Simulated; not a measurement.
The first iterations of a band of C$_{2}$H$_{8}$GeO (12 atoms, charge 0, multiplicity 1).

Theory: RKS PBE/def2-SVP.

```
movable images  : 5
climbing image  : yes
spring          : 5.0 eV/Å²
optimiser       : quadratic models (default)
start path      : through a guess of the saddle point
force threshold : 0.05 eV/Å
iteration limit : 60
end points      : relaxed
```

Image 0:

```xyz
12
Properties=species:S:1:pos:R:3
Ge 0.022 -0.053 0.186
H -0.022 -0.168 1.746
O 1.744 0.137 -0.351
H 2.293 -0.595 -0.018
C -0.839 1.587 -0.441
H -1.918 1.584 -0.187
H -0.366 2.472 0.027
H -0.732 1.669 -1.540
C -0.772 -1.660 -0.627
H -1.829 -1.767 -0.307
H -0.743 -1.582 -1.733
H -0.226 -2.575 -0.324
```

Image 6:

```xyz
12
Properties=species:S:1:pos:R:3
Ge -0.907 0.065 0.729
H 1.572 -0.554 1.577
O 1.382 -0.053 0.759
H 1.576 -0.683 0.034
C -0.842 1.551 -0.644
H -1.851 1.625 -1.106
H -0.619 2.531 -0.176
H -0.114 1.365 -1.461
C -0.870 -1.473 -0.616
H -0.639 -2.450 -0.142
H -1.893 -1.565 -1.044
H -0.184 -1.311 -1.479
```

| iteration | highest image above the first end (eV) | largest band force component (eV/Å) |
| --- | --- | --- |
| 1 | 3.337 | 3.972 |
| 2 | 2.495 | 1.299 |
| 3 | 2.134 | 1.126 |
| 4 | 1.663 | 1.060 |
| 5 | 1.574 | 0.562 |

**Question.** Does the band converge within its limit, and where does its top end?

**Answer.** The forces met the threshold. It ended after 15 iterations with the highest image 2.216 eV above the first end. Neighbouring images differ by up to 2.2 eV, so the band resolves the path poorly. A vibrational analysis at the climbing image gives one clearly imaginary mode, 1136i cm⁻¹: a first-order saddle point. The orbitals stay closed-shell, which can raise the energy where a bond breaks towards radicals; this wasn't checked here.

Run time: 61 s on 4 threads of Intel(R) Xeon(R) Platinum 8488C (Sapphire Rapids) (shared host), peak memory 0.19 GiB.
